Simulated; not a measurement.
Q: Coulomb parameter of the 5f shell of the uranium ion U3+ in the model configuration [Rn] 5f1.5 6d1.5, as a second difference U = [E(n + 1) + E(n - 1) - 2 E(n)] / (1)^2 with all orbitals relaxed. "Bare": the charge of the atom changes with n. "Screened": the 6d shell takes up the change at fixed total charge, which measures U(5f,5f) + U(6d,6d) - 2 U(5f,6d). Method: scalar-relativistic Kohn-Sham, LDA (Slater exchange, Perdew-Wang correlation), spin-unpolarised, spherical densities, finite nucleus; Fermi nuclear charge, rms radius 5.8571 fm; computed with a radial shooting solver on a logarithmic mesh with Libxc functionals. Estimate both.

A: U(bare) = 13.946 eV, U(screened by 6d) = 2.372 eV, against the Slater integral F0(5f,5f) = 18.661 eV with frozen orbitals.

Time and hardware: 5 timed runs behind this took 0.22 to 0.23 s of wall time each (median 0.23 s), on one thread (processor not recorded).
